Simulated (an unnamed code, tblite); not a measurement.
Spin states of cis-[Fe(NCS)2(en)2]+ (C₆H₁₆FeN₆S₂⁺), formally d⁵, each relaxed with r2SCAN-D4/def2-SVP in the unnamed code. Electronic energies in the gas phase.

The xTB rows come from tblite. Correlated methods freeze 27 core orbitals; core or outer-core shells of Fe are correlated, in sets that lack core-valence functions. The rows differ in basis, and correlated rows in double-zeta sets carry the largest basis error. Single mean-field runs in def2-TZVP are fitted with def2-universal-jkfit. The name describes the sextet; other states may take another shape.

Doublet geometry (C2 within 0.1 Å):

```xyz
31

Fe   -0.149   -0.187   -0.297
N    -0.550    0.367   -2.014
C    -0.759    0.680   -3.152
S    -1.036    1.120   -4.659
N    -0.707   -1.939   -0.488
C    -1.137   -3.049   -0.626
S    -1.696   -4.532   -0.789
N     0.302    1.769    0.090
C    -0.983    2.520    0.154
C    -1.981    1.670    0.916
N    -1.996    0.339    0.279
H     0.844    1.945    0.943
H     0.867    2.141   -0.679
H    -0.856    3.512    0.616
H    -1.325    2.666   -0.881
H    -1.667    1.549    1.967
H    -2.976    2.145    0.927
H    -2.513    0.366   -0.607
H    -2.473   -0.359    0.856
N     1.684   -0.728   -0.899
C     2.572   -0.931    0.263
C     1.741   -1.572    1.356
N     0.523   -0.738    1.554
H     1.514   -1.616   -1.384
H     2.100   -0.107   -1.598
H     3.451   -1.551    0.020
H     2.949    0.054    0.588
H     1.403   -2.569    1.036
H     2.314   -1.688    2.290
H     0.734    0.028    2.201
H    -0.196   -1.302    2.016
```

Quartet geometry:

```xyz
31

Fe   -0.293    0.208    0.103
N    -1.010    1.818   -0.573
C    -1.941    2.580   -0.437
S    -3.110    3.637   -0.313
N    -1.578    0.036    1.477
C    -2.505    0.639    1.973
S    -3.735    1.350    2.665
N     1.313    0.520   -1.253
C     2.146    1.636   -0.749
C     2.464    1.399    0.717
N     1.197    1.222    1.441
H     1.903   -0.286   -1.480
H     0.864    0.806   -2.127
H     3.071    1.757   -1.337
H     1.551    2.555   -0.860
H     3.062    0.479    0.836
H     3.076    2.231    1.109
H     0.725    2.123    1.567
H     1.345    0.853    2.383
N    -1.423   -1.066   -1.360
C    -0.991   -2.465   -1.227
C    -0.647   -2.721    0.230
N     0.363   -1.731    0.673
H    -2.371   -0.946   -0.990
H    -1.469   -0.773   -2.338
H    -1.751   -3.190   -1.567
H    -0.100   -2.614   -1.862
H    -1.539   -2.570    0.858
H    -0.299   -3.757    0.376
H     1.297   -2.022    0.370
H     0.382   -1.709    1.696
```

Sextet geometry (C2 within 0.1 Å):

```xyz
31

Fe   -0.3452   -0.4764    0.1739
N    -0.1322   -2.3146   -0.3297
C    -0.0072   -3.4862   -0.5792
S     0.1632   -5.0245   -0.9189
N    -1.8689   -0.4500    1.3381
C    -2.8589   -0.4792    2.0235
S    -4.1571   -0.5071    2.9318
N     1.2711   -0.0628   -1.4013
C     0.6146   -0.1998   -2.7188
C    -0.6914    0.5755   -2.7100
N    -1.5284    0.0817   -1.6026
H     1.7760    0.8262   -1.3579
H     1.9769   -0.7951   -1.2951
H     1.2573    0.1393   -3.5489
H     0.4100   -1.2709   -2.8769
H    -0.4958    1.6484   -2.5397
H    -1.1920    0.4921   -3.6899
H    -1.9558   -0.8170   -1.8486
H    -2.3085    0.7120   -1.4049
N     1.1437   -0.6123    1.7965
C     1.6197    0.7088    2.2422
C     0.4647    1.6927    2.1749
N    -0.0765    1.7148    0.7993
H     0.5942   -1.0637    2.5347
H     1.9184   -1.2501    1.6015
H     2.0434    0.6857    3.2608
H     2.4307    1.0273    1.5644
H    -0.3455    1.3610    2.8441
H     0.7886    2.6899    2.5182
H     0.5006    2.3214    0.2110
H    -1.0098    2.1327    0.8077
```

Run but left out: HF/def2-SVP, BHLYP-D4/def2-TZVP (quartet: ⟨S²⟩ 4.38 to 4.93, where a pure state has 3.75); MP2/def2-SVP (doublet: ⟨S²⟩ 0.98, where a pure state has 0.75).

Only these spin states were relaxed.

```
              level  quartet − doublet (kJ/mol)  sextet − doublet (kJ/mol)  lowest of these                                  remarks
           GFN1-xTB                       111.6                      230.8          doublet                                        –
           GFN2-xTB                       128.7                      281.9          doublet                                        –
   PBE-D4/def2-TZVP                        45.1                       25.6          doublet                                        –
revPBE-D4/def2-TZVP                        40.5                       20.0          doublet                                        –
r2SCAN-D4/def2-TZVP                        26.8                      -30.5           sextet  spin-contaminated (⟨S²⟩ 3.92) (quartet)
   B97M-V/def2-TZVP                        39.3                      -16.4           sextet  spin-contaminated (⟨S²⟩ 3.93) (quartet)
  PBE0-D4/def2-TZVP                         4.5                      -54.8           sextet  spin-contaminated (⟨S²⟩ 4.00) (quartet)
   RPA@PBE/def2-SVP                        10.1                      -51.5           sextet                                        –
```

| state | donor atoms | mean metal–ligand distance (Å) | range (Å) | Mulliken spin on the metal (PBE0) |
| --- | --- | --- | --- | --- |
| doublet | 6 | 1.966 | 1.85–2.04 | 0.83 |
| quartet | 6 | 2.086 | 1.89–2.25 | 3.14 |
| sextet | 6 | 2.140 | 1.92–2.29 | 4.20 |

⟨S²⟩ at PBE0-D4/def2-TZVP: doublet 0.77 (pure 0.75), quartet 4.00 (pure 3.75), sextet 8.77 (pure 8.75).

Change of the sextet − doublet gap on mixing in exact exchange, in kJ/mol: PBE to PBE0 (25 % exact exchange) -80.4.

The xTB methods have no term that favours high spin, so they put low spin too low.

Cost: 27 timed runs behind this (inputs of 31 atoms), on 1 to 2 threads of AMD EPYC 7R13, plus one NVIDIA H100 GPU for 21 of the runs. Of these: PBE-D4/def2-TZVP single point in the unnamed code (3 runs), 12 to 18 s each on one NVIDIA H100 GPU, with 2 threads; r2SCAN-D4/def2-TZVP single point in the unnamed code (3 runs), 12 to 20 s each on one NVIDIA H100 GPU, with 2 threads; PBE0-D4/def2-TZVP single point in the unnamed code (3 runs), 13 to 20 s each on one NVIDIA H100 GPU, with 2 threads; B97M-V/def2-TZVP single point in the unnamed code (3 runs), 21 to 25 s each on one NVIDIA H100 GPU, with 2 threads; r2SCAN-D4/def2-SVP relaxation in the unnamed code (3 runs), 68 s to 3.6 min each on one NVIDIA H100 GPU, with 2 threads. Each time covers all that its run computed. The hosts and some GPUs were shared with other jobs. The unnamed code was a development build.
